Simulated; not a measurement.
Values are calculated unless marked as measured or tabulated.
Tb XIX, configuration [Kr] 4d10 4f1.

Level of theory: Dirac Kohn-Sham, PBEsol, spin-unpolarised, spherical densities, point nucleus; open shells fill j = l - 1/2 first (a radial shooting solver on a logarithmic mesh with Libxc functionals).

Energy parts (eV):
total: -315761.60
kinetic: 345650.74
electron-nucleus: -756044.18
Hartree: 101077.34
exchange-correlation: -6445.50

Orbitals (lengths in bohr, moments of r in powers of bohr; <r^-3> diverges for s and p1/2; r(max) is where P^2 peaks):
orbital  occ.  eigenvalue (eV)   r(max)      <r^2>  <r^-3>  small-component weight
1s1/2       2        -52227.87  0.01364  0.0006318       -                5.88e-02
2s1/2       2        -9024.608  0.07769   0.009837       -                1.30e-02
2p1/2       2        -8597.808  0.05860   0.007130       -                1.31e-02
2p3/2       4        -7851.922  0.06453   0.008362   10430                1.21e-02
3s1/2       2        -2351.267   0.2200    0.06527       -                4.15e-03
3p1/2       2        -2166.007   0.2074    0.06069       -                4.09e-03
3p3/2       4        -2011.704   0.2198    0.06762    2234                3.81e-03
3d3/2       4        -1692.507   0.1744    0.05378   376.0                3.69e-03
3d5/2       6        -1658.892   0.1779    0.05570   333.0                3.61e-03
4s1/2       2        -799.3653   0.4978     0.3097       -                1.42e-03
4p1/2       2        -725.4051   0.4997     0.3194       -                1.36e-03
4p3/2       4        -687.4010   0.5240     0.3496   555.5                1.27e-03
4d3/2       4        -564.4047   0.5227     0.3704   84.65                1.14e-03
4d5/2       6        -556.9703   0.5300     0.3801   74.41                1.11e-03
4f5/2       1        -407.6901   0.4821     0.3991   15.07                8.76e-04
4f7/2       0        -406.1922   0.4850     0.4031   14.68                8.69e-04
5s1/2       0        -377.9214    1.000      1.147       -                5.57e-04
5p1/2       0        -348.4691    1.035      1.232       -                5.26e-04
5p3/2       0        -336.6191    1.075      1.319   175.7                5.03e-04
5d3/2       0        -288.4566    1.149      1.516   26.64                4.47e-04
5d5/2       0        -286.1087    1.160      1.543   23.57                4.41e-04
5f5/2       0        -230.7370    1.272      1.866   5.017                3.60e-04
5f7/2       0        -230.2246    1.276      1.876   4.903                3.58e-04

The highest occupied level is 4f5/2 at -407.69 eV. The density falls to 0.001 e/bohr^3 at r = 1.58 bohr.

Time and hardware: the run behind this took 0.13 s of wall time on one thread (processor not recorded).
